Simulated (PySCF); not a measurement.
## C₆ coefficients of unlike pairs at PBE0

Calculated with PySCF 2.14 from the dipole response of each species, C₆(A,B) = (3/π) ∫ α_A(iu) α_B(iu) du, in atomic units, from isotropic polarisabilities. For ions this is the dispersion term alone; charge-induced terms of lower order in 1/R come first.

```json
{"species": "Kr³⁺", "configuration": "[Ar] 3d10 4s2 4p3 (4S)", "basis": "def2-TZVPPD (7s6p5d1f)", "relativity": "none", "α (bohr³)": "5.626", "C₆ (like pair)": "21.70"}
{"species": "Mn", "configuration": "[Ar] 3d5 4s2 (6S)", "basis": "aug-cc-pVTZ-DK (8s7p5d3f2g)", "relativity": "spin-free X2C", "α (bohr³)": "76.81", "C₆ (like pair)": "735.9"}
{"species": "Te³⁺", "configuration": "[Kr] 4d10 5s2 5p1 (2P)", "basis": "aug-cc-pVQZ-PP with one added diffuse shell each of s, p, d, f, g type with ECP28MDF (8s8p6d4f3g)", "relativity": "core potential", "α (bohr³)": "10.60", "C₆ (like pair)": "53.87"}
{"species": "At³⁺", "configuration": "[Xe] 4f14 5d10 6s2 6p2 (3P)", "basis": "aug-cc-pVQZ-PP with one added diffuse shell each of s, p, d, f, g type with ECP60MDF (8s8p6d4f3g)", "relativity": "core potential", "α (bohr³)": "11.24", "C₆ (like pair)": "75.80"}
```

Problem. Estimate C₆ for At³⁺ with Te³⁺.

Solution. The integral gives 63.55. The combination rule 2 C_A C_B / (C_A α_B/α_A + C_B α_A/α_B) gives 63.50 and the geometric mean 63.90.

No spin-orbit coupling is included, so At³⁺, close to jj coupling, stand for model states.

The other pairs:

```
      pair     C₆
  Te³⁺, Mn  168.8
At³⁺, Kr³⁺  40.45
Te³⁺, Kr³⁺  33.83
  At³⁺, Mn  189.2
  Mn, Kr³⁺  98.18
```
